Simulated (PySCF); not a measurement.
Work out the structure from these simulated measurements.

Formula: C8H9Cl.

- Rotational structure: rotational constants A, B, C: 3.764, 0.701, 0.672 GHz [GFN2-xTB]
- NMR, other nuclei: isotropic shieldings of nuclei other than C and H, by class: 798 (1 Cl) ppm [GIAO PBE0/pcSseg-1]
- 1H NMR: chemical shifts (computed TMS as zero) by class: 6.77 (1 H), 6.33 (1 H), 6.24 (1 H), 4.48 (2 H), 1.57 (2 H), 1.56 (2 H) ppm [GIAO PBE0/pcSseg-1]
- Dipole: 3.00 D [PBE0/pcSseg-1]
- 13C NMR: chemical shifts (computed TMS as zero) by class: 149.2 (1 C), 148.9 (1 C), 146.9 (1 C), 138.5 (1 C), 47.4 (1 C), 41.4 (1 C), 16.0 (2 C) ppm [GIAO PBE0/pcSseg-1]

The electronic properties come from PySCF, for the isolated species, density fitting. Levels stand in brackets. The structure is a single GFN2-xTB conformer in the gas phase; no vibrational or solvent corrections. NMR values are class means; diastereotopic atoms form classes of their own.

Question: What is the compound? Reason from the data.

Answer: Numbering: `[Cl:1][CH2:2][C:3]1=[CH:4][C:5]2([CH:6]=[CH:7]1)[CH2:8][CH2:9]2`. Its formula, C8H9Cl, gives 4 degrees of unsaturation: 2 rings and 2 π bonds in the structure found. 8 carbons fall into 7 classes; from least to most shielded: alkene CH carbon [C6] (149.2 ppm), fully substituted alkene carbon [C3] (148.9 ppm), alkene CH carbon [C4] (146.9 ppm), alkene CH carbon [C7] (138.5 ppm), sp3 C–Cl carbon [C2] (47.4 ppm), sp3 carbon at a ring junction [C5] (41.4 ppm), three-membered-ring carbon [C8/C9] (16.0 ppm, 2 C). Hydrogen classes from least to most shielded: 1 H on an alkene CH carbon, C7 (6.77 ppm), 1 H on an alkene CH carbon, C6 (6.33 ppm), 1 H on an alkene CH carbon, C4 (6.24 ppm), 2 H on an sp3 C–Cl carbon, C2 (4.48 ppm), 2 H on 2 three-membered-ring carbons, C8/C9 (1.57 ppm), 2 H on 2 three-membered-ring carbons, C8/C9 (1.56 ppm). The other shieldings belong to: 798 ppm, alkyl chlorine [Cl1]. The optimised geometry has point group C1 and is an asymmetric top. Structure: `ClCC1=CC2(C=C1)CC2`. Computed isomers that give other values at the same levels: `C#C[C@]1(CCl)C=CCC1` (13C chemical shifts (computed TMS as zero) by class: 142.8 (1 C), 141.3 (1 C), 93.0 (1 C), 78.2 (1 C), 57.1 (1 C), 52.9 (1 C), 37.7 (1 C), 35.5 (1 C) ppm); `CCc1cccc(Cl)c1` (13C chemical shifts (computed TMS as zero) by class: 153.4 (1 C), 146.1 (1 C), 135.4 (1 C), 134.2 (1 C), 131.8 (1 C), 131.1 (1 C), 34.9 (1 C), 22.3 (1 C) ppm); `C#CC/C=C\C(C)=C/Cl` (13C chemical shifts (computed TMS as zero) by class: 142.6 (1 C), 135.4 (1 C), 134.1 (1 C), 131.1 (1 C), 86.9 (1 C), 77.9 (1 C), 22.4 (1 C), 21.9 (1 C) ppm). The assignments are read from this structure; whether some other isomer fits the data as well wasn't checked.

The values belong to the conformer `[Cl:1][CH2:2][C:3]1=[CH:4][C:5]2([CH:6]=[CH:7]1)[CH2:8][CH2:9]2`: Cl1–C2–C3–C4 102°.

Timing: 4 timed runs behind this (PBE0/pcSseg-1 NMR shielding; inputs of 18 atoms) took 31 s to 1.7 min of wall time each, on one thread of Intel Xeon at 2.7 GHz (where recorded). Some hosts were shared, so the times are rough.
